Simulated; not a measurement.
All-electron atom: Th I in [Rn] 7s2 7p2 (not the ground configuration).

Calculated with a radial shooting solver on a logarithmic mesh with Libxc functionals: Dirac Kohn-Sham, PBE, spin-unpolarised, spherical densities, finite nucleus; open shells fill j = l - 1/2 first; Fermi nuclear charge, rms radius 5.7848 fm.

Energy parts (eV):
total: -721699.52
kinetic: 872729.10
electron-nucleus: -1851707.46
Hartree: 269772.09
exchange-correlation: -12493.25

Orbitals (lengths in bohr, moments of r in powers of bohr; r(max) is where P^2 peaks):
| orbital | occ. | eigenvalue (eV) | r(max) | small-component weight |
|---|---|---|---|---|
| 1s1/2 | 2 | -109668.6 | 0.008453 | 1.21e-01 |
| 2s1/2 | 2 | -20319.69 | 0.05021 | 2.84e-02 |
| 2p1/2 | 2 | -19597.68 | 0.03602 | 2.85e-02 |
| 2p3/2 | 4 | -16165.15 | 0.04469 | 2.43e-02 |
| 3s1/2 | 2 | -5095.162 | 0.1416 | 9.71e-03 |
| 3p1/2 | 2 | -4763.096 | 0.1312 | 9.67e-03 |
| 3p3/2 | 4 | -3976.961 | 0.1484 | 8.44e-03 |
| 3d3/2 | 4 | -3440.094 | 0.1144 | 8.33e-03 |
| 3d5/2 | 6 | -3278.736 | 0.1190 | 8.02e-03 |
| 4s1/2 | 2 | -1284.027 | 0.3156 | 3.49e-03 |
| 4p1/2 | 2 | -1134.680 | 0.3117 | 3.39e-03 |
| 4p3/2 | 4 | -932.0842 | 0.3455 | 2.92e-03 |
| 4d3/2 | 4 | -691.1637 | 0.3337 | 2.71e-03 |
| 4d5/2 | 6 | -653.6801 | 0.3436 | 2.59e-03 |
| 4f5/2 | 6 | -337.7122 | 0.2942 | 2.25e-03 |
| 4f7/2 | 8 | -328.1562 | 0.2985 | 2.20e-03 |
| 5s1/2 | 2 | -286.0140 | 0.6612 | 1.09e-03 |
| 5p1/2 | 2 | -229.0495 | 0.6821 | 9.98e-04 |
| 5p3/2 | 4 | -182.6451 | 0.7537 | 8.41e-04 |
| 5d3/2 | 4 | -98.9589 | 0.8215 | 6.56e-04 |
| 5d5/2 | 6 | -92.1254 | 0.8454 | 6.22e-04 |
| 6s1/2 | 2 | -49.8582 | 1.413 | 2.70e-04 |
| 6p1/2 | 2 | -33.2497 | 1.541 | 2.19e-04 |
| 6p3/2 | 4 | -25.1579 | 1.720 | 1.75e-04 |
| 7s1/2 | 2 | -6.2899 | 3.380 | 4.53e-05 |
| 7p1/2 | 2 | -3.0700 | 4.056 | 2.89e-05 |
| 7p3/2 | 0 | -2.2006 | 4.572 | 2.25e-05 |

The highest occupied level is 7p1/2 at -3.070 eV. Summed over all electrons, <r^2> = 130.1 bohr^2, which gives a Langevin (diamagnetic) susceptibility term of -103 x 10^-6 cm^3/mol.

Run time: the calculation behind this took 0.17 s on one thread (processor not recorded).
